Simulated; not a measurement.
The numbers below are computed, except where a source is named.
F4+, configuration [He] 2s2 2p1 (the NIST ground configuration).

Level of theory: scalar-relativistic Kohn-Sham, r2SCAN, spin-polarised, spherical densities, finite nucleus; open shells are filled with parallel spins first; meta-GGA in the generalised Kohn-Sham scheme; Fermi nuclear charge, rms radius 2.8976 fm (a radial shooting solver on a logarithmic mesh with Libxc functionals).

Energy parts (hartree):
part                      energy
total                  -92.28852
kinetic                 92.33791
electron-nucleus      -201.97884
Hartree                 25.01752
exchange-correlation    -7.66511

Orbitals (lengths in bohr, moments of r in powers of bohr; r(90%) holds 90 % of the orbital's charge):
| orbital | occ. | eigenvalue (hartree) | r(90%) |
|---|---|---|---|
| 1s up | 1 | -28.82324 | 0.314 |
| 1s down | 1 | -28.75672 | 0.313 |
| 2s up | 1 | -4.40467 | 1.29 |
| 2s down | 1 | -4.23725 | 1.31 |
| 2p up | 1 | -3.71070 | 1.26 |
| 2p down | 0 | -3.52931 | 1.29 |

The highest occupied level is 2p up at -100.97 eV. Spin moment in Bohr magnetons: 1. For comparison, the ionisation energy in NIST's Atomic Spectra Database is 114.25 eV (semi-empirical). In exact Kohn-Sham theory the highest level is minus the ionisation energy, but local and semilocal functionals leave it too shallow, through self-interaction and a potential that decays too fast; potentials with the right tail come closer. The spin density at the nucleus is 0.0390 e/bohr^3 (1s -0.8385, 2s 0.8775). The electron density at the nucleus is 476.8 e/bohr^3 (large components only). The density falls to 0.001 e/bohr^3 at r = 2.06 bohr.

Time and hardware: the calculation behind this took 0.11 s of wall time on one thread (processor not recorded).
